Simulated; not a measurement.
Q: Method: scalar-relativistic Kohn-Sham, LDA (Slater exchange, Perdew-Wang correlation), spin-unpolarised, spherical densities, finite nucleus; Fermi nuclear charge, rms radius of each element as measured or else 0.836 A^(1/3) + 0.57 fm; computed with a radial shooting solver on a logarithmic mesh with Libxc functionals. Each species is in its NIST ground configuration. Rank Bh2+, Tc2+, Re2+, Mn2+ by radius at which the density is 0.001 e/bohr^3 (bohr), largest first.

A: Bh2+ 4.03, Re2+ 3.71, Tc2+ 3.55, Mn2+ 3.09.

Run times: 8 timed runs behind this needed 0.15 to 0.43 s of wall time each (median 0.27 s), on one thread (processor not recorded).
